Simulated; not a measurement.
Computed with an electronic-structure code on PBE0-D4/def2-TZVP structures; ΔE is electronic, products minus reactants. CCSD(T)/CBS adds triple-zeta CCSD(T) − MP2 to the extrapolated MP2 energy (def2 sets, frozen cores). Functionals use def2-TZVPP. Each species was taken in one conformer, which may not be the lowest. Close contacts that the SMILES don't draw, and that count in the energies: H···Al 2.01 Å in `[AlH2][SiH2][SiH2][SiH3]`.

Reaction (redistribution): `[CH3][AlH][SiH2][AlH2]` + `[SiH3][SiH2]N[SiH2]Cl` → `[CH3][AlH][NH][SiH2]Cl` + `[AlH2][SiH2][SiH2][SiH3]`

`[CH3][AlH][SiH2][AlH2]`:

```xyz
12

C    -0.664    0.503   -2.317
Al   -0.826    1.006   -0.437
Si    0.924    0.451    1.182
Al    0.591   -1.785    2.095
H     0.289    0.029   -2.560
H    -0.780    1.381   -2.961
H    -1.467   -0.189   -2.594
H    -2.157    1.720    0.071
H     0.949    1.454    2.290
H     2.253    0.494    0.496
H     1.112   -3.057    1.294
H    -0.224   -2.008    3.441
```

`[SiH3][SiH2]N[SiH2]Cl`:

Cartesian coordinates in Å:
```
Si 1.696 -0.612 -0.895
Si 0.058 -1.235 0.660
N -1.008 0.096 1.006
Si -1.177 1.550 0.129
Cl -2.381 1.371 -1.537
H 2.585 0.451 -0.358
H 2.514 -1.824 -1.175
H 1.086 -0.141 -2.166
H 0.710 -1.691 1.920
H -0.694 -2.405 0.121
H -1.739 -0.094 1.679
H 0.155 1.956 -0.370
H -1.806 2.578 0.987
```

`[CH3][AlH][NH][SiH2]Cl`:

```xyz
12

C    -0.012    0.413    2.493
Al   -0.667    0.071    0.693
N     0.505   -0.216   -0.636
Si    0.190   -0.472   -2.293
Cl    0.534    1.219   -3.434
H    -0.348    1.392    2.848
H     1.078    0.390    2.564
H    -0.408   -0.324    3.199
H    -2.195    0.006    0.289
H     1.488   -0.155   -0.400
H     1.074   -1.511   -2.871
H    -1.240   -0.814   -2.452
```

`[AlH2][SiH2][SiH2][SiH3]`:

Cartesian coordinates in Å:
```
Al -0.143 -1.657 1.109
Si -1.776 -0.136 0.061
Si -0.289 1.633 -0.290
Si 1.557 0.282 -0.762
H 0.366 -1.251 2.560
H 0.155 -3.096 0.505
H -2.270 -0.569 -1.278
H -2.948 0.291 0.878
H -0.531 2.626 -1.371
H 0.015 2.350 0.979
H 1.488 -0.848 0.268
H 1.438 -0.426 -2.063
H 2.938 0.802 -0.596
```

| level | ΔE (kJ/mol) |
| --- | --- |
| PBE-D4 | -72.2 |
| ωB97X-V | -66.0 |
| PBE0 | -68.5 |
| CCSD/def2-TZVPP | -63.8 |

Question: What does CCSD(T)/CBS give? (An estimate is asked.)

Answer: Computed: -68.2 kJ/mol. The listed levels differ from it by -4.0, 2.2, -0.3, 4.4 kJ/mol.

Largest T1 diagnostic among the species: 0.014.

The D4 term adds −4.0 kJ/mol with B3LYP and −1.7 kJ/mol with PBE0; it sums over pairs of atoms, weighted by their polarisabilities, and B3LYP, whose exchange is more repulsive, gets the larger term. In def2-TZVPP, CCSD(T) changes the Hartree–Fock value by −22.4 kJ/mol (the triples alone add −3.7 kJ/mol) and MP2 changes it by −25.6 kJ/mol.

B3LYP here is the variant with VWN-RPA as its local correlation; programs differ in this.

CCSD(T)/CBS has its own doubt, a few kJ/mol and more with outer-core shells, so smaller differences from it don't rank the levels.

Wall-clock times of runs on species here (12 to 13 atoms): PBE-D4/def2-TZVPP single point (4 runs), 2.2 to 5.5 s each; PBE0-D4/def2-TZVPP single point (4 runs), 2.8 to 8 s each; wB97X-V/def2-TZVPP single point (4 runs), 7.5 to 13 s each; PBE0-D4/def2-TZVP relaxation (4 runs), 22 s to 5.7 min each; CCSD(T)/def2-TZVPP single point (4 runs), 75 s to 8.8 min each; PBE0-D4/def2-TZVP vibrational analysis (2 runs), 4 to 6.3 min each. They ran on 4 threads of Arm Neoverse V1 or Arm Neoverse V2 (where recorded). Some hosts were shared with other jobs. The program was a development build.
